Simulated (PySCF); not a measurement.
Cartesian coordinates in Å; atom numbers follow the order of the lines, from 1:
```xyz
17

C     2.3191   -1.1228    0.0569
O     1.0087   -1.0376   -0.4796
P     0.0016    0.0039    0.1858
O     0.0610    0.1005    1.6471
O    -1.4054   -0.4358   -0.4216
C    -2.1290   -1.4502    0.2562
O     0.3163    1.3502   -0.6086
C    -0.2000    2.5605   -0.0785
H     2.9644   -0.3755   -0.4070
H     2.2956   -0.9617    1.1362
H     2.6894   -2.1232   -0.1664
H    -1.8053   -2.4349   -0.0842
H    -3.1821   -1.3029    0.0172
H    -1.9717   -1.3694    1.3333
H    -0.2014    2.5224    1.0123
H     0.4491    3.3637   -0.4264
H    -1.2173    2.7250   -0.4364
```

How the numbers were obtained: coordinates at the GFN2-xTB level, shieldings: GIAO PBE0/pcSseg-1, in PySCF (one computed conformer, in vacuum, equivalent nuclei averaged, relativity neglected).

δ = σ(ref) − σ, references computed at the same level: 13C and 1H against TMS; H2O for 17O; 31P against H3PO4.

```
                             atoms  nucleus  count  δ (ppm)
H9/H10/H11/H12/H13/H14/H15/H16/H17       1H      9     3.93
                          O2/O5/O7      17O      3     74.6
                          C1/C6/C8      13C      3        ?
                                P3      31P      1        ?
                                O4      17O      1    120.9
```

**Question.** Estimate the values marked ?.

**Answer.** 
- C1/C6/C8: 54.4 ppm, methyl carbon bonded to O; deshielded by the electronegative neighbour
- P3: 7.4 ppm, phosphorus bonded to 4 O

Shifts are as computed. Against solution values, carbons near 30 ppm lie about +3 ppm off and those near 130 ppm about +5 ppm. Of 1211 compounds with measured shifts, 218 miss one by over three times the rms of a fit or turn the order of signals round; such compounds aren't used in these exercises. Experimental scales use liquid or dissolved standards, which lie at an offset from isolated H2O (liquid H2O: subtract about 36 ppm) and H3PO4.

The PBE0/pcSseg-1 NMR shielding run behind this (17 atoms in its input) took 20 s of wall time on one thread of Intel Xeon 6975P-C, with a peak memory of 0.85 GiB. The host was shared, so the time is rough.
